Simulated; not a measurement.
Values are calculated unless marked as measured or tabulated.
Question: The mean radii <r> (bohr) of the occupied orbitals of an atom or ion are listed with their occupations. Level of theory: non-relativistic Kohn-Sham, exchange-only PBE, spin-polarised, spherical densities, point nucleus (a radial shooting solver on a logarithmic mesh with Libxc functionals).

| orbital | occ. | <r> |
|---|---|---|
| 1s up | 1 | 0.01719 |
| 1s down | 1 | 0.01719 |
| 2s up | 1 | 0.07207 |
| 2s down | 1 | 0.07207 |
| 2p up | 3 | 0.06081 |
| 2p down | 3 | 0.06081 |
| 3s up | 1 | 0.1802 |
| 3s down | 1 | 0.1802 |
| 3p up | 3 | 0.1711 |
| 3p down | 3 | 0.1711 |
| 3d up | 5 | 0.1485 |
| 3d down | 5 | 0.1485 |
| 4s up | 1 | 0.3881 |
| 4s down | 1 | 0.3881 |
| 4p up | 3 | 0.3886 |
| 4p down | 3 | 0.3886 |
| 4d up | 5 | 0.3874 |
| 4d down | 5 | 0.3874 |
| 4f up | 7 | 0.3806 |
| 4f down | 7 | 0.3806 |
| 5s up | 1 | 0.8208 |
| 5s down | 1 | 0.8207 |
| 5p up | 3 | 0.8628 |
| 5p down | 3 | 0.8627 |
| 5d up | 5 | 0.9854 |
| 5d down | 5 | 0.9852 |
| 6s up | 1 | 1.883 |
| 6s down | 1 | 1.878 |
| 6p up | 3 | 2.153 |
| 6p down | 3 | 2.139 |
| 7s up | 1 | 4.822 |

Name the element and its charge. Open shells, if any, are filled with parallel spins first.

Answer: Z = 88, radium, charge +1: Ra+ in [Rn] 7s1. The 1s radius gives Z: for a bare nucleus <r> = 1.5/Z, 0.01705 bohr for Z = 88, and screening makes it slightly larger (0.01719 here). The occupations add up to 87, and the charge is Z minus that.

The run behind this took 0.27 s (wall time) on one thread (processor not recorded).
